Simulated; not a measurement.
Bonds to the group Y in adamantane-like cage (HSn)3(YSn)S6. Gas-phase values, no solvent. Each species was relaxed from one start; no search for lower structures was made at this level. In the def2 sets, heavy atoms carry core potentials. Strings in code marks are SMILES.

The HOMO from two functionals at the same geometries (PBE0-D3(BJ)/def2-SVP), both: PBE-D3(BJ)/def2-SVP and CAM-B3LYP-D3(BJ)/def2-SVP.

| species | PBE-D3(BJ)/def2-SVP (eV) |
|---|---|
| Y = methyl | -6.15 |
| Y = isopropyl (adamantane-like cage (HSn)3(isopropylSn)S6) | -6.09 |
| Y = n-butyl | -6.10 |
| Y = vinyl (adamantane-like cage (HSn)3(vinylSn)S6) | -6.16 |
| Y = allyl (adamantane-like cage (HSn)3(allylSn)S6) | -6.11 |
| Y = benzyl (adamantane-like cage (HSn)3(benzylSn)S6) | -5.98 |

**Question.** What does CAM-B3LYP-D3(BJ)/def2-SVP give for each?

**Answer.** 
- Y = methyl: -8.60
- Y = isopropyl (adamantane-like cage (HSn)3(isopropylSn)S6): -8.55
- Y = n-butyl: -8.56
- Y = vinyl (adamantane-like cage (HSn)3(vinylSn)S6): -8.61
- Y = allyl (adamantane-like cage (HSn)3(allylSn)S6): -8.39
- Y = benzyl (adamantane-like cage (HSn)3(benzylSn)S6): -8.00
Over these rows, drawn at random from the members with no instability flagged (it was tested for open shells, ions and some series alone), PBE minus CAM-B3LYP-D3(BJ): mean +2.36 eV, from +2.02 eV to +2.46 eV.
